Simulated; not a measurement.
Basis-set extrapolation for C2H8OSSi, SMILES `[SiH3]OCCS` (PBE0-D4/def2-TZVP geometry, frozen core). Multiplicity 1, RHF reference.

|  | def2-TZVPP | def2-QZVPP |
| --- | --- | --- |
| HF | -841.836706 | -841.865025 |
| MP2 correlation | -0.886345 | -0.952672 |
| CCSD(T) correlation | -0.982785 | not run |

Energies in hartree. Use E(X) = E(∞) + A·exp(−7.88·√X) for Hartree–Fock and E(X) = E(∞) + B·X^(−2.97) for correlation, with X = 3 and 4, and add CCSD(T) minus MP2 of the smaller set to the MP2 limit.

Q: What is the CCSD(T) energy at the basis-set limit?

A: HF limit: -841.865025 + (-0.028319) × 0.13774 = -841.86893. MP2 limit: -0.952672 + (-0.066327) × 0.74074 = -1.00180. Higher-order term: -0.982785 − (-0.886345) = -0.09644. Total: -842.96717 hartree, 387.7 kJ/mol below CCSD(T)/def2-TZVPP.

Wall-clock times of runs on this molecule (13 atoms): PBE0-D4/def2-TZVPP single point, 4.9 s; CCSD(T)/def2-TZVPP single point, 5.9 min. They ran on 4 threads (processor not recorded). The program was a development build.
